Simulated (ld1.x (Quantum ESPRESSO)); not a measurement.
**Scattering properties, ultrasoft potential for lead (Pb)**

- Element: Pb
- Generator: ld1.x (Quantum ESPRESSO) 7.5
- Type: ultrasoft
- Functional: LDA (PZ)
- Relativity: scalar-relativistic
- Frozen core: [Xe] 4f14
- Valence charge: 14
- Reference configuration: 5d10 6s2 6p1.5 (charge +0.5)
- Partial waves: 6s (bound): rcut 1.65, rcutus 2.10 bohr; 6s channel at -0.05 Ry: rcut 1.65, rcutus 2.10 bohr; 6p (bound): rcut 2.75, rcutus 3.05 bohr; 6p channel at 0.65 Ry: rcut 2.75, rcutus 3.05 bohr; 5d (bound): rcut 2.15, rcutus 2.30 bohr; 5d channel at -1.3 Ry: rcut 2.15, rcutus 2.30 bohr
- Local potential: all-electron potential smoothed inside 2.75 bohr (lloc = -1)
- Core correction: none
- Augmentation charge: built from norm-conserving waves at rcut, not smoothed further

The phase is arctan(r·u′/u) with u = r·R(r), unwrapped; energies in Ry, scanned from -4 to 5 Ry. A pole is an energy at which the radial function vanishes at the test radius. The pseudo phase is shifted by a multiple of π to meet the all-electron one at the reference energy, and phase errors are pseudo minus all-electron; the curves can meet again beyond the range given. Levels narrower than the energy grid can be missing from the lists of poles.

**Question.** For each channel, where are the poles, and over which energies does the pseudopotential scatter like the atom?

**Answer.**

```tsv
channel	radius (bohr)	reference energy (Ry)	poles, all-electron	poles, pseudo	unbroken range about the reference energy with phases within 0.05 rad	phase error 1 Ry above the reference energy (rad)
s	3.32	-1.16	-0.80, 4.00	-0.80, 4.01	the whole range	-0.000
p	3.32	-0.50	0.36	0.39, 1.49	below 0.8	+0.004
d	3.32	-1.83	-1.81, 2.20	-1.81, -1.59, 4.51	below -1.7	-3.099
```

A Bessel basis up to 400 Ry misses an occupied level by 0.15 Ry, so cutoffs and ghosts were not judged.

Phases in the d channel:

| E (Ry) | all-electron | pseudo |
| --- | --- | --- |
| -4.00 | 1.414 | 1.415 |
| -3.76 | 1.409 | 1.409 |
| -3.52 | 1.402 | 1.403 |
| -3.28 | 1.395 | 1.396 |
| -3.04 | 1.387 | 1.388 |
| -2.80 | 1.377 | 1.379 |
| -2.56 | 1.365 | 1.367 |
| -2.32 | 1.347 | 1.349 |
| -2.08 | 1.310 | 1.311 |
| -1.84 | -1.209 | -1.209 |
| -1.60 | -1.770 | -4.621 |
| -1.36 | -1.810 | -4.921 |
| -1.12 | -1.843 | -4.953 |
| -0.88 | -1.880 | -4.982 |
| -0.64 | -1.929 | -5.014 |
| -0.40 | -1.998 | -5.053 |
| -0.16 | -2.111 | -5.105 |
| 0.08 | -2.321 | -5.178 |
| 0.32 | -2.771 | -5.287 |
| 0.56 | -3.547 | -5.465 |
| 0.80 | -4.108 | -5.778 |
| 1.04 | -4.368 | -6.293 |
| 1.28 | -4.503 | -6.847 |
| 1.52 | -4.584 | -7.208 |
| 1.76 | -4.641 | -7.412 |
| 2.00 | -4.683 | -7.534 |
| 2.24 | -4.718 | -7.613 |
| 2.48 | -4.749 | -7.669 |
| 2.72 | -4.778 | -7.710 |
| 2.96 | -4.808 | -7.742 |
| 3.20 | -4.840 | -7.768 |
| 3.44 | -4.879 | -7.789 |
| 3.68 | -4.929 | -7.807 |
| 3.92 | -5.002 | -7.822 |
| 4.16 | -5.122 | -7.836 |
| 4.40 | -5.364 | -7.849 |
| 4.64 | -5.959 | -7.860 |
| 4.88 | -6.865 | -7.871 |

The run behind this took 2.1 s of wall time on one thread (processor not recorded).
